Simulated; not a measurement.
Hg76+, configuration [He] 2s2.

Calculated with a radial shooting solver on a logarithmic mesh with Libxc functionals: Dirac Kohn-Sham, PBEsol, spin-unpolarised, spherical densities, point nucleus.

Energy parts (hartree):
| part | energy |
|---|---|
| total | -8724.6528 |
| kinetic | 10828.1560 |
| electron-nucleus | -19701.0670 |
| Hartree | 221.8481 |
| exchange-correlation | -73.5899 |

Orbitals (lengths in bohr, moments of r in powers of bohr; <r^-3> diverges for s and p1/2):
orbital  occ.  eigenvalue (hartree)      <r^2>  <r^-3>  <1/r>
1s1/2       2             -3413.598  0.0003775       -  97.92
2s1/2       2             -848.4308   0.005267       -  25.21

The highest occupied level is 2s1/2 at -23087 eV. Summed over all electrons, <r^2> = 0.01129 bohr^2, which gives a Langevin (diamagnetic) susceptibility term of -0.00894 x 10^-6 cm^3/mol. The density falls to 0.001 e/bohr^3 at r = 0.26 bohr.

The calculation behind this needed 0.02 s on one thread (processor not recorded).
